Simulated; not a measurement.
Exchange energies: the exact (Fock) value of the Kohn-Sham orbitals and density-functional approximations, as 100 (|E| - |E exact|)/|E exact|, negative where the magnitude is too small. Species: Ce25+ [Ar] 3d10 4s2 4p3; Si4+ [Ne]; Eu+ [Xe] 4f7 6s1. Calculated with a radial shooting solver on a logarithmic mesh with Libxc functionals: non-relativistic Kohn-Sham, r2SCAN, spin-polarised, spherical densities, point nucleus; meta-GGA in the generalised Kohn-Sham scheme. Every spin shell is full or empty, so the densities are truly spherical. Functionals are evaluated on that one density, not self-consistently.

\begin{tabular}{lrrr}
functional & Ce25+ & Si4+ & Eu+ \\ \hline
exact (hartree) & -173.622 & -19.1952 & -230.277 \\
LDA & -5.13 & -8.61 & -4.22 \\
PBEsol & -2.39 & -3.80 & -1.91 \\
revPBE & -0.30 & -0.21 & -0.15 \\
PW91 & -0.06 & -0.33 & +0.15 \\
PW86 & -0.21 & +0.37 & -0.15 \\
OPTX & +1.19 & -0.04 & +1.67 \\
WC & -0.96 & -1.86 & -0.61 \\
TPSS & -0.33 & +0.19 & -0.24 \\
revTPSS & -0.97 & -0.42 & -0.80 \\
r2SCAN & -0.16 & +0.09 & -0.04 \\
Tao-Mo & -0.85 & -0.15 & -0.70 \\
TASK & -2.26 & -2.47 & -1.99 \\
\end{tabular}

Timing: 3 timed runs behind this took 0.15 to 0.38 s of wall time each, on one thread (processor not recorded).
